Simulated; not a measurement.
TiCp2(SMe)2 (C₁₂H₁₆S₂Ti), relaxed as a singlet with RKS PBE-D4/def2-SVP, starting from the GFN2-xTB geometry. Force threshold 0.03 eV/Å.

Another isomer (singlet) lies 0.66 eV lower at PBE0-D4/def2-TZVP; other spin states weren't run for this one.

Start:

Cartesian coordinates in Å:
```
C -1.752 -1.346 1.032
C -1.160 -2.138 0.024
C -1.599 -1.648 -1.225
C -2.412 -0.526 -0.994
C -2.523 -0.349 0.405
C 1.311 -1.257 -1.451
C 1.978 -0.647 -0.374
C 1.911 0.754 -0.556
C 1.179 1.002 -1.735
C 0.793 -0.241 -2.278
C 0.008 3.417 0.231
C 1.130 -0.828 2.819
S -1.199 2.184 -0.332
S 0.271 0.593 2.066
Ti -0.275 0.022 -0.179
H -1.723 -1.538 2.097
H -0.606 -3.055 0.187
H -1.424 -2.115 -2.185
H -2.951 0.041 -1.742
H -3.148 0.378 0.907
H 1.287 -2.319 -1.659
H 2.578 -1.158 0.369
H 2.423 1.492 0.050
H 1.039 1.960 -2.219
H 0.306 -0.379 -3.235
H 0.448 3.076 1.167
H -0.547 4.337 0.396
H 0.775 3.581 -0.524
H 0.794 -0.900 3.852
H 2.203 -0.648 2.801
H 0.883 -1.745 2.285
```

```json
{"step": "1", "energy (eV)": "-57444.1707", "largest force component (eV/Å)": "0.706", "SCF passes": "48"}
{"step": "2", "energy (eV)": "-57444.5108", "largest force component (eV/Å)": "0.576", "SCF passes": "30"}
{"step": "3", "energy (eV)": "-57444.5571", "largest force component (eV/Å)": "0.218", "SCF passes": "23"}
{"step": "4", "energy (eV)": "-57444.5757", "largest force component (eV/Å)": "0.137", "SCF passes": "24"}
{"step": "5 (rejected)", "energy (eV)": "-57444.5753", "largest force component (eV/Å)": "0.179", "SCF passes": "28"}
{"step": "6", "energy (eV)": "-57444.5841", "largest force component (eV/Å)": "0.052", "SCF passes": "24"}
{"step": "7", "energy (eV)": "-57444.5897", "largest force component (eV/Å)": "0.052", "SCF passes": "24"}
{"step": "8", "energy (eV)": "-57444.5976", "largest force component (eV/Å)": "0.127", "SCF passes": "24"}
{"step": "9", "energy (eV)": "-57444.6072", "largest force component (eV/Å)": "0.289", "SCF passes": "23"}
{"step": "10", "energy (eV)": "-57444.6164", "largest force component (eV/Å)": "0.453", "SCF passes": "23"}
{"step": "11", "energy (eV)": "-57444.6312", "largest force component (eV/Å)": "0.424", "SCF passes": "24"}
{"step": "12", "energy (eV)": "-57444.6480", "largest force component (eV/Å)": "0.262", "SCF passes": "24"}
{"step": "13", "energy (eV)": "-57444.6539", "largest force component (eV/Å)": "0.303", "SCF passes": "27"}
{"step": "14", "energy (eV)": "-57444.6655", "largest force component (eV/Å)": "0.205", "SCF passes": "24"}
{"step": "15", "energy (eV)": "-57444.6736", "largest force component (eV/Å)": "0.142", "SCF passes": "24"}
{"step": "16", "energy (eV)": "-57444.6815", "largest force component (eV/Å)": "0.236", "SCF passes": "27"}
{"step": "17", "energy (eV)": "-57444.6869", "largest force component (eV/Å)": "0.203", "SCF passes": "24"}
{"step": "18", "energy (eV)": "-57444.6913", "largest force component (eV/Å)": "0.217", "SCF passes": "24"}
{"step": "19", "energy (eV)": "-57444.6942", "largest force component (eV/Å)": "0.271", "SCF passes": "23"}
{"step": "20", "energy (eV)": "-57444.6977", "largest force component (eV/Å)": "0.245", "SCF passes": "24"}
{"step": "21", "energy (eV)": "-57444.7043", "largest force component (eV/Å)": "0.227", "SCF passes": "23"}
{"step": "22", "energy (eV)": "-57444.7106", "largest force component (eV/Å)": "0.189", "SCF passes": "23"}
{"step": "23", "energy (eV)": "-57444.7126", "largest force component (eV/Å)": "0.291", "SCF passes": "23"}
{"step": "24 (rejected)", "energy (eV)": "-57444.6829", "largest force component (eV/Å)": "0.320", "SCF passes": "32"}
{"step": "25", "energy (eV)": "-57444.7206", "largest force component (eV/Å)": "0.044", "SCF passes": "24"}
{"step": "26", "energy (eV)": "-57444.7210", "largest force component (eV/Å)": "0.028", "SCF passes": "25"}
```

Force components are those of the run's own axes.

End:

| atom | x (Å) | y (Å) | z (Å) |
| --- | --- | --- | --- |
| C1 | -2.118 | -1.624 | 0.697 |
| C2 | -1.551 | -2.267 | -0.441 |
| C3 | -1.855 | -1.476 | -1.589 |
| C4 | -2.568 | -0.327 | -1.156 |
| C5 | -2.735 | -0.421 | 0.263 |
| C6 | 1.230 | -1.511 | -1.406 |
| C7 | 1.870 | -1.027 | -0.241 |
| C8 | 1.922 | 0.402 | -0.328 |
| C9 | 1.321 | 0.791 | -1.553 |
| C10 | 0.863 | -0.384 | -2.210 |
| C11 | 0.130 | 3.108 | 0.507 |
| C12 | 1.618 | 0.181 | 2.797 |
| S13 | -1.140 | 2.055 | -0.267 |
| S14 | -0.032 | -0.314 | 2.176 |
| Ti15 | -0.376 | -0.221 | -0.191 |
| H16 | -2.063 | -1.985 | 1.730 |
| H17 | -1.007 | -3.219 | -0.431 |
| H18 | -1.584 | -1.712 | -2.624 |
| H19 | -2.924 | 0.492 | -1.791 |
| H20 | -3.223 | 0.322 | 0.903 |
| H21 | 1.038 | -2.563 | -1.646 |
| H22 | 2.247 | -1.641 | 0.585 |
| H23 | 2.366 | 1.076 | 0.411 |
| H24 | 1.193 | 1.814 | -1.921 |
| H25 | 0.356 | -0.414 | -3.181 |
| H26 | 0.314 | 2.761 | 1.545 |
| H27 | -0.261 | 4.145 | 0.540 |
| H28 | 1.091 | 3.121 | -0.048 |
| H29 | 1.588 | 0.076 | 3.899 |
| H30 | 1.861 | 1.235 | 2.558 |
| H31 | 2.429 | -0.472 | 2.413 |

By distances, no bond broke or formed. The bond that changes most is C5–Ti15, from 2.35 to 2.41 Å (atoms count from 1).

No frequencies were taken in this run, so the end may be a saddle point.

Hardware: 2 threads of AMD EPYC 7R13 on a shared host and a share (18 GiB) of an NVIDIA H100 80GB HBM3. Wall time 75 s, peak host memory 1 GiB.
